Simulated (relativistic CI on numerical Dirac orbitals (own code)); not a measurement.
# Magnetism of Md³⁺, 5f12, in a crystal field

Calculated by Dirac-Coulomb-Breit CI, separate exchange-only KLI orbitals for each configuration, model QED (radiative potential, 1s self-energy scaled to tabulated hydrogen-like ionisation energies), valence Slater integrals scaled by 0.7, one configuration in a parametric crystal field (own radial code).

Field parameters in Wybourne normalisation; cubic f-shell fields have B⁴₄ = √(5/14) B⁴₀ and B⁶₄ = −√(7/2) B⁶₀. The field is a parameter set, without covalency.

S is read from ⟨S²⟩ = S(S + 1).

Powder χT (cm³ K mol⁻¹) by Van Vleck's formula, with temperature-independent terms:

```csv
Field,2 K,5 K,10 K,20 K,50 K,100 K,200 K,300 K
"C2v, B20 = 10, B22 = -140, B40 = 170, B42 = -1450, B44 = -1100, B60 = 1710, B62 = 270, B64 = -1390, B66 = -210 cm⁻¹",0.25,0.625,1.25,2.33,3.98,5.1,6.01,6.42
"D3h, B20 = 340, B40 = -1620, B60 = 330, B66 = 540 cm⁻¹",0.492,1.23,2.43,4.23,5.98,6.55,6.84,6.95
"D4h, B20 = 4510, B40 = 4400, B44 = 90, B60 = -1150, B64 = -180 cm⁻¹",0.132,0.329,0.659,1.32,3.15,4.82,5.83,6.2
"Oh, B40 = -3790, B60 = 970 cm⁻¹",0.125,0.312,0.624,1.25,3.04,4.87,5.9,6.22
"Oh, B40 = -4250, B60 = 1440 cm⁻¹",0.0763,0.191,0.381,0.763,1.9,3.58,5.24,5.82
"Oh, B40 = -1070, B60 = -2200 cm⁻¹",2.7,2.74,2.81,2.96,3.39,4.07,5.02,5.57
```

Question: For D4h, B20 = 4510, B40 = 4400, B44 = 90, B60 = -1150, B64 = -180 cm⁻¹: what effective moment follows at 300 K?

Answer: μ_eff = √(8χT) = 7.04 μB. The LS value g√(J(J + 1)) of the free ion's 3H_6 level is 7.56 μB.
